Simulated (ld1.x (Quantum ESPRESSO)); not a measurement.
## Pseudopotential generation for tungsten: RRKJ, PBEsol, scalar-relativistic.

The input file (ld1.x (Quantum ESPRESSO) 7.5):

```
&input
   title='W', zed=74., rel=1, dft='PBESOL', iswitch=3,
   config='[Xe] 4f14 5d4 6s2 6p0',
   nld=3, rlderiv=3.05, eminld=-5.0, emaxld=5.0, deld=0.02
 /
 &inputp
   pseudotype=2, tm=.false., rho0=0.005, lloc=-1, rcloc=1.95,
   nlcc=.true., new_core_ps=.true., rcore=1.65,
   file_pseudopw='W.UPF', file_wfcaegen='ae.wfc', file_wfcncgen='nc.wfc', file_beta='beta', file_chi='chi'
 /
3
6S  1  0   2.00   0.00  2.80  2.80  0.0
5P  2  1   6.00   0.00  1.80  1.80  0.0
5D  3  2   4.00   0.00  2.15  2.15  0.0
 &test
   configts(1)='5p6 5d4 6s2 6p0'
 /
```

Command:

```bash
ld1.x < W.in > W.out
```

Resulting log (shortened: banner, matrices, multipoles, cross overlaps and the repeated all-electron block are left out):

```
Program LD1 v.7.5
     --------------------------- All-electron run ----------------------------

     W
     scalar relativistic calculation

     atomic number is 74.00
     dft =PBESOL   lsd =0 sic =0 latt =0  beta=0.20 tr2=1.0E-14
     Exchange-correlation= PBESOL
                           (   1   4  10   8   0   0   0)
     mesh =1273 r(mesh) =  99.08072 a.u. xmin = -7.00 dx = 0.01250
     1 Ry =  13.60569312 eV, c = 137.03599908

     n l     nl                  e(Ry)          e(Ha)          e(eV)
     1 0     1S 1( 2.00)     -5106.1401     -2553.0700    -69472.5750
     2 0     2S 1( 2.00)      -881.3270      -440.6635    -11991.0646
     2 1     2P 1( 6.00)      -770.7920      -385.3960    -10487.1593
     3 0     3S 1( 2.00)      -202.9587      -101.4793     -2761.3933
     3 1     3P 1( 6.00)      -170.2322       -85.1161     -2316.1277
     4 0     4S 1( 2.00)       -41.8458       -20.9229      -569.3409
     4 1     4P 1( 6.00)       -31.1112       -15.5556      -423.2890
     3 2     3D 1(10.00)      -132.5923       -66.2962     -1804.0105
     5 0     5S 1( 2.00)        -5.8143        -2.9071       -79.1074
     5 1     5P 1( 6.00)        -3.1767        -1.5883       -43.2212
     4 2     4D 1(10.00)       -17.5123        -8.7561      -238.2667
     4 3     4F 1(14.00)        -2.4430        -1.2215       -33.2382
     5 2     5D 1( 4.00)        -0.3316        -0.1658        -4.5117
     6 0     6S 1( 2.00)        -0.4223        -0.2112        -5.7458
     6 1     6P 1( 0.00)        -0.0979        -0.0489        -1.3315

     final scf error:  2.3E-15 reached in  33 iterations

     Etot =  -32275.537659 Ry,  -16137.768830 Ha, -439131.060773 eV

     Ekin =   35567.121355 Ry,   17783.560677 Ha,  483915.338422 eV
     Encl =  -79818.466412 Ry,  -39909.233206 Ha,-1085985.559547 eV
     Eh   =   12611.683664 Ry,    6305.841832 Ha,  171590.697692 eV
     Exc  =    -635.876266 Ry,    -317.938133 Ha,   -8651.537340 eV

     normalization and overlap integrals

     s(1S/1S) =  1.000000  <r> =   0.0183  <r2> =    0.0005  r(max) =   0.0115
     s(2S/2S) =  1.000000  <r> =   0.0776  <r2> =    0.0071  r(max) =   0.0653
     s(2P/2P) =  1.000000  <r> =   0.0694  <r2> =    0.0059  r(max) =   0.0541
     s(3S/3S) =  1.000000  <r> =   0.2011  <r2> =    0.0462  r(max) =   0.1842
     s(3P/3P) =  1.000000  <r> =   0.2014  <r2> =    0.0470  r(max) =   0.1842
     s(4S/4S) =  1.000000  <r> =   0.4496  <r2> =    0.2282  r(max) =   0.4204
     s(4P/4P) =  1.000000  <r> =   0.4781  <r2> =    0.2601  r(max) =   0.4419
     s(3D/3D) =  1.000000  <r> =   0.1824  <r2> =    0.0390  r(max) =   0.1490
     s(5S/5S) =  1.000000  <r> =   1.0667  <r2> =    1.2791  r(max) =   0.9593
     s(5P/5P) =  1.000000  <r> =   1.2493  <r2> =    1.7719  r(max) =   1.0870
     s(4D/4D) =  1.000000  <r> =   0.5115  <r2> =    0.3032  r(max) =   0.4531
     s(4F/4F) =  1.000000  <r> =   0.6078  <r2> =    0.4646  r(max) =   0.4310
     s(5D/5D) =  1.000000  <r> =   2.0716  <r2> =    5.2601  r(max) =   1.4858
     s(6S/6S) =  1.000000  <r> =   3.1621  <r2> =   11.4190  r(max) =   2.6404
     s(6P/6P) =  1.000000  <r> =   4.7859  <r2> =   27.0086  r(max) =   3.7004

     ------------------------ End of All-electron run ------------------------

     --------------------- Generating NC pseudopotential ---------------------

      Generating local potential from pseudized AE potential:
      Matching radius rcloc =   1.9500

      Local pseudo, rcloc= 1.956 Estimated cut-off energy=     6.57 Ry

      Computing core charge for nlcc:

       r > 1.66 : true rho core
      Core charge pseudized with two Bessel functions
      Integrated core pseudo-charge :   5.46

      Wfc   6S  rcut= 2.776  Estimated cut-off energy=        5.86 Ry
      Using 4 Bessel functions for this wfc, rho(0) = 0.005
      This function has    0 nodes for 0 < r <    2.776

      Wfc   5P  rcut= 1.815  Estimated cut-off energy=       55.62 Ry
      This function has    0 nodes for 0 < r <    1.815

      Wfc   5D  rcut= 2.162  Estimated cut-off energy=       49.93 Ry
      This function has    0 nodes for 0 < r <    2.162

     ------------------- End of pseudopotential generation -------------------

     Computing logarithmic derivative in   3.04867
     Computing logarithmic derivative in   3.04867
     Computing the partial wave expansion
     R is outside the sphere for l=    0 j= 0.00
     R is outside the sphere for l=    1 j= 0.00
     R is outside the sphere for l=    2 j= 0.00

     ---------------------- Testing the pseudopotential ----------------------

     W
     scalar relativistic calculation

     atomic number is 74.00   valence charge is 12.00
     dft =PBESOL   lsd =0 sic =0 latt =0  beta=0.20 tr2=1.0E-14
     mesh =1273 r(mesh) =  99.08072 xmin = -7.00 dx = 0.01250

     n l     nl             e AE (Ry)        e PS (Ry)    De AE-PS (Ry)
     2 1     5P   1( 6.00)       -3.17670       -3.17670       -0.00000
     3 2     5D   1( 4.00)       -0.33160       -0.33160        0.00000
     1 0     6S   1( 2.00)       -0.42231       -0.42231        0.00000
     3 1     6P   1( 0.00)       -0.09787       -0.10933        0.01146  !

     eps = 7.6E-17  iter =  4

     Etot =  -32275.537659 Ry,  -16137.768830 Ha, -439131.060773 eV
     Etotps =   -99.514195 Ry,     -49.757098 Ha,   -1353.959605 eV

     Ekin =      34.728625 Ry,      17.364312 Ha,     472.507008 eV
     Encl =    -183.986518 Ry,     -91.993259 Ha,   -2503.264104 eV
     Ehrt =      73.493490 Ry,      36.746745 Ha,     999.929876 eV
     Ecxc =     -21.188998 Ry,     -10.594499 Ha,    -288.291005 eV
     (Ecc =      -7.048729 Ry,      -3.524364 Ha,     -95.902839 eV)
     Epseu=      -2.560794 Ry,      -1.280397 Ha,     -34.841381 eV

     ---------------------- End of pseudopotential test ----------------------
```

Note: ghost state, extra bound levels that the all-electron valence spectrum of the same l lacks: s at -46.9 eV. A true bound ghost makes a file unfit for plane-wave use.

Generation and configuration tests took about 3 s on one core of a shared server CPU.
